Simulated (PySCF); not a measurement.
Al(F)2(OH)(SH2) (AlF₂H₃OS), SMILES S.[OH][Al]([F])[F] (of its parts, which are bonded in the computed structure), neutral, multiplicity 1.

Geometry: PBE0-D3(BJ)/def2-SVP. The structure was generated by enumeration; whether it is a known compound was not checked. One conformer was computed; it need not be the lowest.

Two levels are set side by side: TDDFT-PBE/def2-SVPD (PySCF) and TDDFT-M06-2X/def2-SVPD (PySCF). Vertical, same geometry. The lowest singlet is HOMO→LUMO 99 % with PBE and HOMO−1→LUMO+1 54 %, HOMO→LUMO+1 38 % with the other functional; states are paired by order. Differences are taken from unrounded values.

```csv
quantity,TDDFT-PBE
lowest singlet excitation (eV),5.70
lowest triplet excitation (TDA) (eV),5.64
first bright state (f over 0.05) (eV),7.02
its oscillator strength,0.07
```

These are the TDDFT-PBE values. What does TDDFT-M06-2X give? (The exact figures need the calculation; the answer reports its results.)


```csv
quantity,TDDFT-M06-2X,TDDFT-PBE minus TDDFT-M06-2X
lowest singlet excitation (eV),7.11,-1.41
lowest triplet excitation (TDA) (eV),6.76,-1.12
first bright state (f over 0.05) (eV),7.72,-0.70
its oscillator strength,0.07,0.01
```

Functionals without exact exchange tend to place singlet excitations lower, as here. Differences between two approximate levels are no errors against the true value.

Rough cost on one machine, each run with all the roots and properties that it gave: TDDFT-M06-2X against TDDFT-PBE about 20 times.
